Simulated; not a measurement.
Reactions of `O[SiH]1C=N1`.

Gas-phase electronic energies from the program, PBE0-D4/def2-TZVP geometries. CBS: MP2 limit from def2 TZ/QZ plus the TZ coupled-cluster correction, frozen cores. This one scheme is used for every species, atoms too. DFT in def2-TZVPP. Open shells (•) are unrestricted, without spin–orbit coupling. Spin–orbit coupling would lower the free atoms: a little for C, O, Si. Bonds to Br are less sure, by a few kJ/mol each and by 10 to 20 or more in all where they break to atoms, as the def2 sets lack core-valence functions. Scalar relativity is left out up to krypton. Each species was taken in one conformer, which may not be the lowest.

```csv
reaction,B2PLYP (kJ/mol)
`O[SiH]1C=N1` + CH₃OH → `CO[SiH]1C=N1` + H₂O,6
`O[SiH]1C=N1` + H–F → `F[SiH]1C=N1` + H₂O,-34
`O[SiH]1C=N1` + `C[SiH3]` → `C[SiH2][SiH]1C=N1` + H₂O,100
`O[SiH]1C=N1` → C• + 3 H• + N• + O• + Si•,2657
`O[SiH]1C=N1` + HBr → `Br[SiH]1C=N1` + H₂O,12
`O[SiH]1C=N1` + NH₃ → `N[SiH]1C=N1` + H₂O,42
`O[SiH]1C=N1` + SiH₄ → `[SiH3][SiH]1C=N1` + H₂O,100
```

Q: Give the CCSD(T)/CBS values in the same order. (An estimate is asked.)

A: the program gave: 2, -32, 90, 2687, 4, 37, 91 kJ/mol.

Largest T1 diagnostic: 0.017, for `[SiH3][SiH]1C=N1`.

Wall times of runs on species here (2 to 12 atoms): PBE0-D4/def2-TZVPP single point (14 runs), 0.15 to 3.5 s each; PBE0-D4/def2-TZVP vibrational analysis (12 runs), 0.8 s to 2.5 min each. They ran on 2 to 4 threads of various AMD EPYC, Arm Neoverse and Intel Xeon processors (where recorded). Some hosts were shared with other jobs. The program was a development build.
